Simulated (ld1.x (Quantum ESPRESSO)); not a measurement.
# Po: one change to a TM semilocal potential, before and after

polonium, norm-conserving Troullier–Martins (semilocal form), made with ld1.x (Quantum ESPRESSO) 7.5 (LDA (PZ), scalar-relativistic). Core [Xe] 4f14 5d10, reference 6s2 6p2 (charge +2). Waves: 6s (bound): rc 1.75 bohr; 6p (bound): rc 2.30 bohr; 6d channel at 0.25 Ry: rc 1.75 bohr. Local part: the d channel. Core correction: Bessel-smoothed model core inside 1.60 bohr.

Change: core correction none.

Cutoffs: the cutoffs (Ry, on a coarse ladder) from which the occupation-weighted sum of valence levels, in a spherical-Bessel basis at the reference potential, stays within 10 and 1 mRy of its value at 400 Ry; they do not see the model core or the augmentation charge, which bear on the density cutoff. Errors are all-electron minus pseudo energies relative to the spin-unpolarised reference configuration.

Question: Predict the effect on cutoff, ghosts and configuration errors.

Answer: The potential gets neither clearly harder nor softer (30 Ry and 50 Ry → 30 Ry and 50 Ry); of the 9 tests that both files solve, the error grows in 7 and shrinks in 2 by more than 15 % and 0.3 meV (median size 16.9 → 64.6 meV); neither file shows a bound ghost. A semilocal file is local in each channel, so a ghost entry of none says nothing of the separable form that plane-wave codes build from it.

```tsv
quantity	base	changed
cutoff, loose	30 Ry	30 Ry
cutoff, tight	50 Ry	50 Ry
bound ghosts	none	none
error for 6s2 6p4, meV [ΔE -26.72 eV]	-17	+56
error for 6s2 6p3, meV [ΔE -17.28 eV]	-3.8	+24
error for 6s2 6p1, meV [ΔE 25.87 eV]	-39	+16
error for 6s1 6p4, meV [ΔE -5.04 eV]	-6.0	+41
error for 6s2 6p4.3, meV [ΔE -28.16 eV]	-20	+65
error for 6s0 6p6, meV [ΔE -3.24 eV]	-45	+133
error for 6s2 6p0, meV [ΔE 60.89 eV]	-179	+137
error for 6s2 6p2 (spin-polarised), meV [ΔE -0.63 eV]	-0.1	+174
error for 6s2 6p4 (spin-polarised), meV [ΔE -27.16 eV]	-15	+144
s: phases at 2.49 bohr within 0.05 rad from the reference energy up to (Ry; the scan ends near 5)	1.2	1.2
p: phases at 2.49 bohr within 0.05 rad from the reference energy up to (Ry; the scan ends near 5)	2.4	2.4
d: phases at 2.49 bohr within 0.05 rad from the reference energy up to (Ry; the scan ends near 5)	0.3	0.3
```

Time and hardware: of two timed runs behind this, the shorter took 3 s of wall time and the longer 4.3 s, on one thread (processor not recorded).
